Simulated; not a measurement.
Trial structure: ZrCl3(OH), start shape: trigonal monopyramidal, O at the apex.

```xyz
6

Zr     0.1465     0.0000    -0.9062
O      0.1465     0.0000     1.6074
H     -0.7326     0.0000     2.0173
Cl     3.0356     0.0000    -0.9062
Cl    -1.2980     2.5020    -0.9062
Cl    -1.2980    -2.5020    -0.9062
```
Charge 0, spin multiplicity 1.

### Question
Describe the outcome of relaxing it with PBE0-D3(BJ)/def2-TZVP with def2 ECPs, restricted.

### Answer
After 19 energy evaluations the energy has fallen by 168.6 kcal/mol and the intended bonds are there, in a shape that is tetrahedral. The end point (C3v): minimum.

Final geometry:
```xyz
6

Zr     0.0467     0.0000    -0.3991
O     -0.1719     0.0000     1.4667
H     -0.2826     0.0000     2.4145
Cl     2.3277     0.0000    -0.9040
Cl    -0.9600     1.9112    -1.2891
Cl    -0.9600    -1.9112    -1.2891
```

Bonds are judged by distance (1.2 times the sum of covalent radii, 1.32 for bridging hydrogen, 1.5 where pieces are held stiffly; atoms across a flat four-ring of two O, N, S or halogen bridges, and doubly bridged s-block atoms, are not joined).
